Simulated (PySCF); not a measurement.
Spin-rotation constants: `O=COC1=COC[C@H](F)C1`, C6H7FO3

Geometry:
```json
{"atom": "O1", "x (Å)": "3.306", "y (Å)": "0.170", "z (Å)": "0.961"}
{"atom": "C2", "x (Å)": "3.024", "y (Å)": "-0.635", "z (Å)": "0.122"}
{"atom": "O3", "x (Å)": "1.843", "y (Å)": "-0.890", "z (Å)": "-0.414"}
{"atom": "C4", "x (Å)": "0.664", "y (Å)": "-0.240", "z (Å)": "-0.057"}
{"atom": "C5", "x (Å)": "0.561", "y (Å)": "0.776", "z (Å)": "0.801"}
{"atom": "O6", "x (Å)": "-0.608", "y (Å)": "1.380", "z (Å)": "1.128"}
{"atom": "C7", "x (Å)": "-1.787", "y (Å)": "0.741", "z (Å)": "0.690"}
{"atom": "C8", "x (Å)": "-1.646", "y (Å)": "0.232", "z (Å)": "-0.747"}
{"atom": "F9", "x (Å)": "-2.833", "y (Å)": "-0.346", "z (Å)": "-1.135"}
{"atom": "C10", "x (Å)": "-0.519", "y (Å)": "-0.792", "z (Å)": "-0.806"}
{"atom": "H11", "x (Å)": "3.754", "y (Å)": "-1.316", "z (Å)": "-0.349"}
{"atom": "H12", "x (Å)": "1.397", "y (Å)": "1.221", "z (Å)": "1.315"}
{"atom": "H13", "x (Å)": "-2.021", "y (Å)": "-0.107", "z (Å)": "1.346"}
{"atom": "H14", "x (Å)": "-2.586", "y (Å)": "1.482", "z (Å)": "0.768"}
{"atom": "H15", "x (Å)": "-1.466", "y (Å)": "1.069", "z (Å)": "-1.432"}
{"atom": "H16", "x (Å)": "-0.230", "y (Å)": "-1.000", "z (Å)": "-1.838"}
{"atom": "H17", "x (Å)": "-0.861", "y (Å)": "-1.732", "z (Å)": "-0.363"}
```

Computed with GIAO B3LYP/pcSseg-1 magnetisability, rotational g tensor and spin-rotation constants, non-relativistic, gas phase in PySCF. Geometry: GFN2-xTB.

Q: Give the nuclear spin-rotation constants along the inertial axes (H = +C I·J) beside the isotropic shieldings.

A: Rotational constants 3.1303, 0.7910, 0.6453 GHz. A star marks the isotopologue with that one atom substituted, in its own axes.
| atom | isotope | Caa (kHz) | Cbb (kHz) | Ccc (kHz) | mean (kHz) | σ (ppm) |
| --- | --- | --- | --- | --- | --- | --- |
| F9 | 19F | 1.322 | 0.401 | 0.259 | 0.660 | 394.7 |
| H11 | 1H | -0.032 | 0.003 | -0.053 | -0.027 | 23.7 |
| H12 | 1H | 0.117 | -0.017 | -0.059 | 0.014 | 23.3 |
| H13 | 1H | -0.343 | -0.085 | 0.035 | -0.131 | 28.2 |
| H14 | 1H | -0.029 | -0.034 | -0.063 | -0.042 | 27.4 |
| H15 | 1H | -0.330 | -0.081 | 0.045 | -0.122 | 26.8 |
| H16 | 1H | -0.324 | 0.004 | -0.052 | -0.124 | 29.1 |
| H17 | 1H | -0.314 | -0.076 | 0.010 | -0.127 | 29.1 |
| O1 | 17O* | -1.928 | -0.454 | -0.064 | -0.815 | -128.6 |
| C2 | 13C* | 1.620 | 0.243 | 0.173 | 0.679 | 19.5 |
| O3 | 17O* | -0.663 | -0.304 | -0.093 | -0.353 | 95.0 |
| C4 | 13C* | 1.452 | 0.235 | 0.147 | 0.611 | 45.4 |
| C5 | 13C* | 1.500 | 0.274 | 0.133 | 0.636 | 35.3 |
| O6 | 17O* | -0.492 | -0.115 | -0.048 | -0.219 | 242.0 |
| C7 | 13C* | 0.668 | 0.188 | 0.150 | 0.336 | 110.7 |
| C8 | 13C* | 0.699 | 0.211 | 0.176 | 0.362 | 93.2 |
| C10 | 13C* | 0.532 | 0.151 | 0.113 | 0.265 | 144.4 |

For the geometry as given, no vibrational averaging.

Timing: the PySCF run behind this (17 atoms in its input) took 48 s of wall time on one thread of Arm Neoverse V1, with a peak memory of 0.93 GiB. The host was shared with other jobs, which can slow a run.
